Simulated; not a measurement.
Someone proposes this structure and relaxes it. [H9Si4]+ (intended: bonds 9 H–Si, 3 Si–Si), torsions set: Si3-Si2-Si4-H11 = 60 deg, Si4-Si2-Si3-H8 = 60 deg.

```xyz
13

Si    -0.1804     2.2642     0.2460
Si    -0.0107     0.0669    -0.5284
Si    -1.9827    -1.1308     0.1004
Si     2.1547    -0.8121    -0.0147
H     -0.4219     3.5826    -0.3592
H     -0.0657     2.6419     1.6595
H     -0.0849     0.3854    -1.9818
H     -1.9827    -1.2807     1.5512
H     -1.9651    -2.4322    -0.5693
H     -3.1228    -0.3409    -0.3569
H      2.2537    -2.1035    -0.6834
H      3.1656     0.1194    -0.5006
H      2.2429    -0.9602     1.4375
```
Charge +1, spin multiplicity 1.

The numbers are results of PBE0/def2-TZVP, restricted, not measurements.

After 43 energy evaluations the energy has fallen by 0.87 eV and it rearranges. Against the intended bonding: No longer counted as bonds: Si2–Si3 (2.39 → 2.67 Å). Newly counted as bonds: Si1–Si3 (3.85 → 2.32 Å), Si2–H9 (3.17 → 1.68 Å). The end point (C1): minimum.

Final geometry:
```xyz
13

Si    -0.7606     1.8419     0.3507
Si     0.3090     0.1197    -0.8061
Si    -1.9936    -0.1118     0.5204
Si     2.2327    -1.0472    -0.0884
H     -1.3592     2.8821    -0.5064
H     -0.1145     2.2472     1.6134
H     -0.1148     0.0775    -2.2272
H     -1.9119    -0.9364     1.7438
H     -0.8457    -1.0000    -0.3152
H     -3.1224    -0.3846    -0.3919
H      2.1914    -2.3807    -0.7265
H      3.3578    -0.2053    -0.5537
H      2.1317    -1.1025     1.3873
```

On the way the run lingered on a plateau 0.66 eV above its end. Bonds are judged by distance (1.2 times the sum of covalent radii, 1.32 for bridging hydrogen, 1.5 where pieces are held stiffly; atoms across a flat four-ring of two O, N, S or halogen bridges, and doubly bridged s-block atoms, are not joined).
